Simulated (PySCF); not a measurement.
Isomers of C4H6O2S, mass 118.009 u with the commonest isotopes. Level of theory: PBE0-D3(BJ)/def2-SVP geometry optimisation, gas phase in PySCF 2.14.0. One conformer each, none proved a minimum here; rigid rotors.

Question: Order these by out-of-plane moment Σ m c² = (Ia + Ib − Ic)/2, largest first.
A. `[O:1]=[S:2]1(=[O:3])[CH:4]=[CH:5][CH2:6][CH2:7]1` with O1–S2–C4–C5 -99°, C4–C5–C6–C7 -15°, C5–C6–C7–S2 22°, O1–S2–C7–C6 91° (2,3-dihydrothiophene 1,1-dioxide)
B. `[CH2:1]=[CH:2][S:3](=[O:4])(=[O:5])[CH:6]=[CH2:7]` with C1–C2–S3–O4 135°, C2–S3–C6–C7 -112°
C. `[CH2:1]=[C:2]=[CH:3][CH2:4][SH:5](=[O:6])=[O:7]` with C2–C3–C4–S5 -113°, C3–C4–S5–O6 -50°

Answer: B (58.14 u·Å²), A (54.51 u·Å²), C (25.80 u·Å²).

Question: Order these by rotational constant B, smallest first.
A. `[CH2:1]=[C:2]=[CH:3][CH2:4][SH:5](=[O:6])=[O:7]` with C2–C3–C4–S5 -113°, C3–C4–S5–O6 -50°
B. `[CH2:1]=[CH:2][S:3](=[O:4])(=[O:5])[CH:6]=[CH2:7]` with C1–C2–S3–O4 135°, C2–S3–C6–C7 -112°
C. `[O:1]=[S:2]1(=[O:3])[CH:4]=[CH:5][CH2:6][CH2:7]1` with O1–S2–C4–C5 -99°, C4–C5–C6–C7 -15°, C5–C6–C7–S2 22°, O1–S2–C7–C6 91° (2,3-dihydrothiophene 1,1-dioxide)

Answer: A (1058 MHz), B (1789 MHz), C (2099 MHz).

Question: Order these by rotational constant C, largest first.
A. `[O:1]=[S:2]1(=[O:3])[CH:4]=[CH:5][CH2:6][CH2:7]1` with O1–S2–C4–C5 -99°, C4–C5–C6–C7 -15°, C5–C6–C7–S2 22°, O1–S2–C7–C6 91°
B. `[CH2:1]=[C:2]=[CH:3][CH2:4][SH:5](=[O:6])=[O:7]` with C2–C3–C4–S5 -113°, C3–C4–S5–O6 -50°
C. `[CH2:1]=[CH:2][S:3](=[O:4])(=[O:5])[CH:6]=[CH2:7]` with C1–C2–S3–O4 135°, C2–S3–C6–C7 -112°

Answer: A (1964 MHz), C (1675 MHz), B (988.5 MHz).

```tsv
SMILES	point group	Ia (u·Å²)	Ib (u·Å²)	Ic (u·Å²)	κ	μa (D)	μb (D)	μc (D)
C=CS(=O)(=O)C=C	C2	135.53	282.44	301.69	-0.89	0.02	4.39	0.03
C=C=CC[SH](=O)=O	C1	85.05	477.80	511.26	-0.97	4.32	1.25	0.38
O=S1(=O)C=CCC1	C1	125.61	240.74	257.34	-0.87	5.25	0.24	0.65
```

Cost: 3 timed runs behind this (PBE0-D3(BJ)/def2-SVP geometry optimisation; inputs of 13 atoms) took 38 to 70 s of wall time each, on one thread of Arm Neoverse V1 or Intel Xeon Platinum 8488C (where recorded). Some hosts were shared with other jobs, which can slow a run.
